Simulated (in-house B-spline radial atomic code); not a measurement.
## Hs III (Hs2+): [Xe] 4f14 (5d3/2)3 (5d5/2)6 5f14 6s2 6p6 6d5 7s2 (with a hole in an inner shell)

All numbers are computed (Dirac-Kohn-Sham LDA VWN5, spherical fractional occupations; Fermi nucleus of rms radius 5.96664 fm) with a B-spline radial code for spherical atoms, not measured.

Effective charges: Z_r = [3n² - l(l+1)]/(2<r>) from the radius, Z_e = n√(-2ε) from the energy, and Slater's rules. Values are occupation-weighted means over j. An effective charge above Z reflects the relativistic contraction of the inner shells.

```csv
shell,electrons,ε (eV),<r> (bohr),Z_r,Z_e,Slater
1s,2,-173390,0.01053,142.47,112.89,107.70
2s,2,-34636,0.04322,138.84,100.91,103.85
2p,6,-27815,0.04233,118.13,90.43,103.85
3s,2,-9201.5,0.1139,118.48,78.02,96.75
3p,6,-7336,0.1207,103.55,69.66,96.75
3d,10,-5685.3,0.1133,92.71,61.32,86.85
4s,2,-2589.9,0.2448,98.05,55.19,80.25
4p,6,-1974,0.2684,85.69,48.18,80.25
4d,10,-1371,0.281,74.72,40.15,68.85
4f,14,-859.87,0.2685,67.04,31.80,57.45
5s,2,-665.87,0.4873,76.96,34.98,50.35
5p,6,-458.59,0.5527,66.04,29.03,50.35
5d,9,-245.89,0.6367,54.19,21.26,37.20
6s,2,-130.63,1.015,53.19,18.59,19.20
6p,6,-75.856,1.247,42.49,14.17,19.20
5f,14,-71.411,0.7869,40.03,11.45,26.45
6d,5,-26.141,1.804,28.27,8.32,7.60
7s,2,-25.581,2.42,30.38,9.60,5.60
```

The least bound orbital is 6d5/2 at -25.09 eV, while the most diffuse is 7s1/2 (<r> = 2.42 bohr against 1.847 bohr): energy order and size order differ. The part-filled 5d shell lies below the filled 7s shell in orbital energy.

For the 1s electron the small component carries 18.7 % of the norm, the zero-frequency Breit interaction raises the level by 914.5 eV, self-energy by 702 eV, and vacuum polarisation lowers it by 229.4 eV.

Cost: the calculation behind this took 2.3 s (wall time) on one thread (processor not recorded).
